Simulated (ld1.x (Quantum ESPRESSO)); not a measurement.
## Plane-wave convergence, TM potential for einsteinium

ld1.x (Quantum ESPRESSO) 7.5 input, shortened:

```
&input
   title='Es', zed=99., rel=1, dft='PZ', iswitch=3,
   config='[Rn] 5f11 6d0 7s2 7p0'
 /
 &inputp
   pseudotype=2, tm=.true., lloc=1,
   nlcc=.true., new_core_ps=.true.
 /
4
6S  1  0   2.00   0.00  1.70  1.70  0.0
6D  3  2   0.00   0.00  3.50  3.50  0.0
5F  4  3  11.00   0.00  1.00  1.00  0.0
6P  2  1   6.00   0.00  1.70  1.70  0.0
 &test
   configts(1)='5f11 6s2 6p6 6d0 7s2 7p0'
 /
```

Occupied shells without a wave of their own: 7s. They enter only through the test configuration that unscreens the potential, and ld1.x also counts them in the model core charge.

The pseudo-atom Hamiltonian at the reference potential is diagonalised in spherical Bessel functions j_l(qr) that vanish at 20 bohr, with q² up to the cutoff. All-electron valence levels (Ry): 6s -4.2955, 7s -0.3103, 6d -0.0594, 5f -0.3446, 6p -1.8185, 7p -0.0668.

Q: How do the lowest levels (Ry) of each channel move with the cutoff, and are there ghosts?

A:

| cutoff (Ry) | s #1 | s #2 | s #3 | d #1 | d #2 | f #1 | p #1 | p #2 | Σ f·Δε (mRy) |
| --- | --- | --- | --- | --- | --- | --- | --- | --- | --- |
| 8 | -3.8439 | -0.2829 | 0.0081 | -0.0513 | 0.0653 | 0.1017 | -1.6960 | -0.0604 | 6626.0 |
| 18 | -4.2131 | -0.3112 | 0.0042 | -0.0593 | 0.0639 | 0.1017 | -1.7498 | -0.0636 | 5508.1 |
| 35 | -4.2720 | -0.3210 | 0.0028 | -0.0594 | 0.0639 | 0.1017 | -1.8146 | -0.0670 | 4981.9 |
| 55 | -4.2935 | -0.3226 | 0.0026 | -0.0594 | 0.0639 | 0.1017 | -1.8168 | -0.0671 | 4922.0 |
| 90 | -4.2952 | -0.3229 | 0.0026 | -0.0594 | 0.0639 | 0.0893 | -1.8184 | -0.0672 | 4772.3 |
| 140 | -4.2956 | -0.3229 | 0.0026 | -0.0594 | 0.0639 | -0.3047 | -1.8186 | -0.0672 | 436.7 |
| 230 | -4.2956 | -0.3230 | 0.0026 | -0.0594 | 0.0639 | -0.3443 | -1.8186 | -0.0672 | 1.2 |
| 400 | -4.2956 | -0.3230 | 0.0026 | -0.0594 | 0.0639 | -0.3444 | -1.8186 | -0.0672 | 0.0 |

Result: no extra level below or beside the all-electron valence levels (s, d, f, p tested); 10 mRy is reached at 200 Ry and 1 mRy at 300 Ry.

ld1.x takes every shell without a wave as core, so the model core holds the 7s electrons as well and exchange and correlation see them twice. This cancels in the reference configuration, but the file is broken for other ones, and its errors say nothing about a proper core correction. Its largest configuration-test error is -1766 meV.

The run behind this took 4.9 s of wall time on one thread (processor not recorded).
